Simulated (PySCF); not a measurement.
## Inner-shell spinors of the heavy atoms in `Brc1ncno1`, C2HBrN2O

Atom-mapped SMILES (the numbers label the heavy atoms): `[Br:1][c:2]1[n:3][cH:4][n:5][o:6]1`; H(Xn) means a hydrogen on atom n.

Calculated values (PySCF 2.14 with density-fitted X2C routines): core levels, PBE0/pcJ-1 (dyall-v2z on Br), isolated molecule, Gaussian nuclear model, structure from PBE0-D3(BJ)/def2-SVP.

Spinor energies are not binding energies: they lack relaxation and carry the functional's self-interaction error, while the splittings of deep shells compare well with spectra.

**Question.** List the spinor energies −ε of Br1 between 25 eV and 9 keV with their spin–orbit splittings (2c X2C, spin–orbit coupling included (SNSO)).

**Answer.** 
| shell | −ε (eV) | splitting (eV) |
| --- | --- | --- |
| 2s | 1755.3 |  |
| 2p1/2 | 1579.0 | 47.35 |
| 2p3/2 | 1531.6 |  |
| 3s | 248.35 |  |
| 3p1/2 | 186.65 | 6.94 |
| 3p3/2 | 179.70 |  |
| 3d3/2 | 72.72 | 1.10 |
| 3d5/2 | 71.63 |  |

**Question.** What binding energies does ΔSCF with one localised hole give?

**Answer.** 
```
atom   line  binding energy (eV)  −ε less binding energy (eV)  partner line (eV)
 Br1  3d5/2                77.41                        -5.79        3d3/2 78.51
```

−ε falls short of the binding energy where the functional's self-interaction lifts the orbital by more than relaxation lowers the ion. The partner line adds the orbital splitting. Absolute values are off by a few eV, shifts between compounds are better.

Run time: the PySCF run behind this (7 atoms in its input) took 80 s on one thread of AMD EPYC 7R13, with a peak memory of 1.1 GiB. The host was shared with other jobs.
